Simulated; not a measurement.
The numbers below are computed, except where a source is named.
The fermium ion Fm+, configuration [Rn] 5f12 6d1 (not the ground configuration). Code: a radial shooting solver on a logarithmic mesh with Libxc functionals. Model: non-relativistic Kohn-Sham, exchange-only LDA, spin-unpolarised, spherical densities, point nucleus; relativity is left out, which matters for an element this heavy.

Radial electron density D(r) = 4 pi r^2 rho(r):

| r (bohr) | D(r) (e/bohr) |
|---|---|
| 0.002872 | 42.23 |
| 0.003371 | 52.67 |
| 0.003956 | 64.58 |
| 0.004642 | 77.64 |
| 0.005448 | 91.22 |
| 0.006342 | 103.8 |
| 0.007442 | 115.5 |
| 0.008734 | 124.4 |
| 0.01025 | 129.4 |
| 0.01203 | 130.1 |
| 0.01411 | 127.3 |
| 0.01656 | 123.3 |
| 0.01928 | 121.5 |
| 0.02263 | 125.3 |
| 0.02655 | 136.9 |
| 0.03116 | 155.2 |
| 0.03657 | 174.5 |
| 0.04291 | 187.1 |
| 0.04996 | 187.8 |
| 0.05863 | 177.9 |
| 0.0688 | 166.4 |
| 0.08074 | 164.9 |
| 0.09474 | 175.6 |
| 0.1112 | 186.7 |
| 0.1294 | 182.0 |
| 0.1519 | 158.8 |
| 0.1782 | 134.8 |
| 0.2092 | 130.3 |
| 0.2455 | 141.0 |
| 0.2881 | 140.2 |
| 0.3354 | 114.8 |
| 0.3935 | 76.73 |
| 0.4618 | 53.11 |
| 0.542 | 50.25 |
| 0.636 | 52.77 |
| 0.7463 | 47.28 |
| 0.8758 | 35.17 |
| 1.02 | 24.44 |
| 1.197 | 17.23 |
| 1.404 | 12.89 |
| 1.648 | 9.387 |
| 1.934 | 6.136 |
| 2.269 | 3.487 |
| 2.642 | 1.800 |
| 3.1 | 0.8193 |
| 3.638 | 0.3677 |
| 4.269 | 0.1757 |
| 5.01 | 0.08800 |
| 5.879 | 0.04196 |
| 6.844 | 0.01819 |
| 8.032 | 0.006171 |
| 9.426 | 0.001623 |
| 11.06 | 0.0003161 |

D(r) has 5 maxima, at r = 0.0114, 0.0465, 0.116, 0.266, 0.631 bohr, and minima at 0.0191, 0.0757, 0.199, 0.512 bohr, inside which lie 1.90, 11.37, 31.40, 62.13 electrons.

Run time: the run behind this took 0.15 s of wall time on one thread (processor not recorded).
